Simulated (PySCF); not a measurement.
B(H)2(Me)(SH2) (CH7BS), SMILES BC.S (of its parts, which are bonded in the computed structure), neutral, multiplicity 1. Geometry optimised at PBE0-D3(BJ)/def2-SVP.

Computed with PBE0-D3(BJ)/def2-SVP run with PySCF.

Harmonic wavenumbers (cm⁻¹): 204, 231, 233, 356, 452, 590, 658, 801, 944, 955, 1040, 1071, 1152, 1200, 1314, 1446, 1447, 2468, 2523, 2675, 2696, 3029, 3113, 3122. Rotational constants (GHz): 22.79, 4.593, 4.177; symmetry number 1.

Work out the zero-point energy and the ideal-gas rigid-rotor harmonic-oscillator thermochemistry at 298.15 K and 1 atm.

ZPE = ½ Σ hcν = ½ × 33718 cm⁻¹ = 201.68 kJ/mol. H − E(el) = 218.90 kJ/mol. Entropy in J/(mol K): translation 160.21, rotation 100.88, vibration 38.99, total 300.08. G − E(el) = 129.43 kJ/mol. Cp = 88.64 J/(mol K).
